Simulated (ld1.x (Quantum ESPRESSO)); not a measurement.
# Scattering properties, RRKJ potential for Fr (Z = 87)

```
Element                 : francium (Fr)
Generator               : ld1.x (Quantum ESPRESSO) 7.5
Type                    : norm-conserving RRKJ (Kleinman–Bylander form)
Functional              : LDA (PZ)
Relativity              : fully relativistic
Frozen core             : [Xe] 4f14 5d10 6s2
Valence charge          : 7
Reference configuration : 6p6 6d0 7s0 7p1
Partial waves           : 6p (bound): rc 4.74 bohr; 6d (bound, empty): rc 5.78 bohr; 7s (bound, empty): rc 5.64 bohr
Local potential         : the s channel
Core correction         : none
rho0                    : 0.001
```

Open shells are filled in proportion to 2j + 1 (rel_dist='average').

Occupied shells without a wave of their own: 7p. They enter only through the test configuration that unscreens the potential.

The phase is arctan(r·u′/u) with u = r·R(r), unwrapped; energies in Ry, scanned from -3 to 5 Ry. A pole is an energy at which the radial function vanishes at the test radius. The pseudo phase is shifted by a multiple of π to meet the all-electron one at the reference energy, and phase errors are pseudo minus all-electron; the curves can meet again beyond the range given. Levels narrower than the energy grid can be missing from the lists of poles.

For each channel, where are the poles, and over which energies does the pseudopotential scatter like the atom?

```csv
channel,radius (bohr),reference energy (Ry),"poles, all-electron","poles, pseudo",unbroken range about the reference energy with phases within 0.05 rad,phase error 1 Ry above the reference energy (rad)
s,6.22,-0.23,"-0.04, 1.40, 3.59","-0.04, 0.88, 2.15, 3.96",below 0.2,-0.299
p1/2,6.22,-1.26,"0.27, 1.80, 4.07","0.47, 2.48, 4.93",below -0.3,+0.049
p3/2,6.22,-0.92,"-0.91, 0.41, 2.03, 4.38","-0.91, 0.55, 2.57, 4.95",below -0.2,+0.204
d3/2,6.22,-0.09,"0.03, 1.11, 2.90","0.03, 1.27, 3.61",below 0.3,+0.045
d5/2,6.22,-0.08,"0.06, 1.15, 2.97","0.06, 1.30, 3.62",below 0.4,+0.040
```

Phases in the p1/2 channel:

```
E (Ry)  all-electron  pseudo
 -3.00         1.475   1.475
 -2.52         1.465   1.465
 -2.04         1.452   1.452
 -1.56         1.433   1.433
 -1.08         1.401   1.401
 -0.60         1.317   1.319
 -0.12         0.146   0.580
  0.36        -1.627  -1.517
  0.84        -2.245  -1.701
  1.32        -4.571  -2.506
  1.80        -4.713  -4.554
  2.28        -4.808  -4.684
  2.76        -5.358  -4.749
  3.24        -7.707  -4.848
  3.72        -7.817  -6.834
  4.20        -7.866  -7.755
  4.68        -7.918  -7.831
```

Cost: the run behind this took 2 s of wall time on one thread (processor not recorded).
